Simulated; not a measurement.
The gradient vanishes at this geometry of TaF4 (point group D2d).

```xyz
5

Ta     0.0000     0.0000     0.0000
F      0.8270     1.0957    -1.2605
F      0.4251    -1.2695     1.2967
F     -0.7679    -1.1849    -1.2165
F     -0.4842     1.3587     1.1804
```
Charge 0, spin multiplicity 2.

Q: Is this stationary point a minimum or a saddle point for PBE0/def2-TZVP with def2 ECPs, unrestricted? Give the evidence from the Hessian.

A: Minimum. Vibrational wavenumbers (cm⁻¹): 155, 156, 164, 164, 235, 667 (the lowest ones). No other multiplicity that converged ends lower. At this point <S²> = 0.75. Spin–orbit coupling is left out, which matters for heavy atoms.
